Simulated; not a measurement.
Species: V. Configuration: [Ar] 3d1 4s2 4d2 (not the ground configuration). Calculated with a radial shooting solver on a logarithmic mesh with Libxc functionals: scalar-relativistic Kohn-Sham, LDA (Slater exchange, Perdew-Zunger correlation), spin-polarised, spherical densities, point nucleus; open shells are filled with parallel spins first.

Local quantities along the radius. ELF = 1/(1 + alpha^2) is the electron localisation function; alpha = (tau - tau_W)/tau_unif compares the Pauli kinetic energy density with that of the uniform gas (summed over spins). tau is taken from the large components.

r (bohr)	ELF	alpha
0.003377	1.000	0.01539
0.004541	1.000	0.01625
0.006105	1.000	0.01770
0.008208	1.000	0.02004
0.01095	0.999	0.02371
0.01472	0.999	0.03003
0.01979	0.998	0.04140
0.0266	0.996	0.06381
0.03577	0.987	0.1135
0.04771	0.948	0.2340
0.06414	0.756	0.5688
0.08624	0.375	1.291
0.1159	0.283	1.590
0.1559	0.550	0.9052
0.2079	0.800	0.4997
0.2795	0.832	0.4498
0.3758	0.478	1.045
0.5053	0.130	2.591
0.6739	0.567	0.8735
0.906	0.840	0.4366
1.218	0.673	0.6976
1.638	0.168	2.226
2.202	0.209	1.946
2.937	0.403	1.218
3.948	0.184	2.108
5.309	0.152	2.361
7.137	0.126	2.633
9.596	0.050	4.351
12.8	0.007	11.63
17.21	0.000	59.04

On this mesh the ELF has minima near r = 0.100, 0.51, 1.9 bohr, which separate the shells, and maxima near 0.24 (0.84), 0.91 (0.84), 2.9 (0.40).

Cost: the calculation behind this took 0.17 s (wall time) on one thread of Intel Xeon Platinum 8488C. The host was shared, so the time is rough.
